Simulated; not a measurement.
Task: Coulomb parameter of the 5d shell of the gold ion Au3+ in the model configuration [Xe] 4f14 5d7 6s1, as a second difference U = [E(n + 0.25) + E(n - 0.25) - 2 E(n)] / (0.25)^2 with all orbitals relaxed. "Bare": the charge of the atom changes with n. "Screened": the 6s shell takes up the change at fixed total charge, which measures U(5d,5d) + U(6s,6s) - 2 U(5d,6s). All-electron calculation, scalar-relativistic Kohn-Sham, SCAN, spin-unpolarised, spherical densities, finite nucleus; meta-GGA in the generalised Kohn-Sham scheme; Fermi nuclear charge, rms radius 5.4371 fm. Program: a radial shooting solver on a logarithmic mesh with Libxc functionals. Estimate both.

Result: U(bare) = 14.043 eV, U(screened by 6s) = 0.746 eV, against the Slater integral F0(5d,5d) = 17.479 eV with frozen orbitals.

Timing: 5 timed runs behind this took 0.14 s of wall time each, on one thread (processor not recorded).
